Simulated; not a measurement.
All-electron atom: Mo VII in [Ar] 3d10 4s1 4p6 4d1 (not the ground configuration). Calculated with a radial shooting solver on a logarithmic mesh with Libxc functionals: non-relativistic Kohn-Sham, PBE, spin-polarised, spherical densities, point nucleus; open shells are filled with parallel spins first (spin-orbit coupling, left out, can overturn this in heavy ions); relativity is left out, which matters for an element this heavy.

Normalised radial functions P(r) = r R(r), r in bohr:

r           4s up    4p up
0.003883   0.1021   0.0048
0.005056   0.1262   0.0080
0.006531   0.1526   0.0129
0.008505   0.1814   0.0209
0.01107    0.2089   0.0336
0.01431    0.2296   0.0524
0.01863    0.2370   0.0811
0.02426    0.2197   0.1219
0.03133    0.1682   0.1746
0.0408     0.0701   0.2408
0.05312   -0.0724   0.3101
0.06862   -0.2315   0.3608
0.08936   -0.3657   0.3632
0.1164    -0.3918   0.2752
0.1503    -0.2474   0.0800
0.1957     0.0751  -0.2087
0.2548     0.4445  -0.4817
0.3292     0.6215  -0.5762
0.4286     0.4189  -0.3695
0.5582    -0.1517   0.1252
0.721     -0.7749   0.6796
0.9388    -1.1201   1.0412
1.222     -0.9955   1.0082
1.579     -0.5994   0.6809
2.056     -0.2317   0.3081
2.677     -0.0540   0.0883
3.459     -0.0072   0.0151
4.504     -0.0004   0.0012

4s up: eigenvalue -144.23 eV, 3 radial nodes at r = 0.0469, 0.186, 0.525 bohr, <r> = 1.08 bohr, 90 % of the charge inside 1.56 bohr. 4p up: eigenvalue -119.56 eV, 2 radial nodes at r = 0.163, 0.527 bohr, <r> = 1.15 bohr, 90 % of the charge inside 1.67 bohr.

Time and hardware: the run behind this took 0.17 s (wall time) on one thread (processor not recorded).
